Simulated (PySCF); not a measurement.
C10H8O: full NMR table

```yaml
Formula: C10H8O
SMILES: C#Cc1ccccc1C(C)=O
InChI: InChI=1S/C10H8O/c1-3-9-6-4-5-7-10(9)8(2)11/h1,4-7H,2H3
Point_group_of_the_computed_structure: C1
Degrees_of_unsaturation: 7
Carbon_signals: 10
Proton_signals: 6
```

Structure with atom numbers: `[CH:1]#[C:2][c:3]1[cH:4][cH:5][cH:6][cH:7][c:8]1[C:9]([CH3:10])=[O:11]`; H(Xn) means a hydrogen on atom n.

- geometry: GFN2-xTB
- σ from GIAO-PBE0/pcSseg-1
- run in PySCF 2.14
- isolated molecule, one conformer, relativity neglected, rapidly exchanging positions averaged

References, each an isolated molecule treated in the same way: ¹H, ¹³C vs TMS; ¹⁷O vs H2O.

```tsv
carbon	δC, type	δH (multiplicity)	HMBC from (2–3 bonds)	span of the C tensor (ppm)
C1	97.1, CH	3.33 (s)	–	157
C2	90.2, C	–	H(C4), H(C1)	308
C3	124.9, C	–	H(C7), H(C4), H(C5), H(C1)	199
C4	142.4, CH	8.03 (d)	H(C5), H(C6)	228
C5	137.0, CH	7.73 (m)	H(C7), H(C4), H(C6)	240
C6	134.6, CH	7.72 (m)	H(C7), H(C4), H(C5)	234
C7	136.3, CH	8.18 (d)	H(C5), H(C6)	235
C8	147.2, C	–	H(C7), H(C4), H(C6), H(C10)	202
C9	205.3, C	–	H(C7), H(C10)	207
C10	34.9, CH3	2.95 (s)	–	44
```

Other nuclei:
| atoms | nucleus | environment | δ (ppm) | σ (ppm) |
| --- | --- | --- | --- | --- |
| O11 | ¹⁷O | ketone oxygen | 676.9 | -340.8 |

- Carbon types of the structure: 4 × C, 5 × CH, 1 × CH3, which accounts for all hydrogens.
- δC 205.3: ketone carbonyl carbon; the double bond to the heteroatom, with no lone-pair donor beside it, deshields it most.
- δC 147.2, 124.9: substituted aromatic carbon.
- δC 142.4, 137.0, 136.3, 134.6: aromatic CH.
- δC 97.1: terminal alkyne carbon; the triple bond shields along its axis, which puts it between sp3 and sp2 carbons.
- δC 90.2: alkyne carbon; the triple bond shields along its axis, which puts it between sp3 and sp2 carbons.

Shifts are as computed. Against solution values, carbons near 30 ppm lie about +3 ppm off and those near 130 ppm about +5 ppm. Of 1211 compounds with measured shifts, 218 miss one by over three times the rms of a fit or turn the order of signals round; such compounds aren't used in these exercises. Unscaled 17O shifts of doubly bonded oxygen tend to come out too high, by tens of ppm or more. Experimental scales use liquid or dissolved standards, which lie at an offset from isolated H2O (liquid H2O: subtract about 36 ppm). No couplings were computed; multiplicities are counted from neighbouring protons, with m where these are inequivalent, close in shift, in a saturated or five-membered ring or joined by F or P, and br s for small geminal =CH2 splittings.

The PBE0/pcSseg-1 NMR shielding run behind this (19 atoms in its input) took 38 s on one thread (processor not recorded).
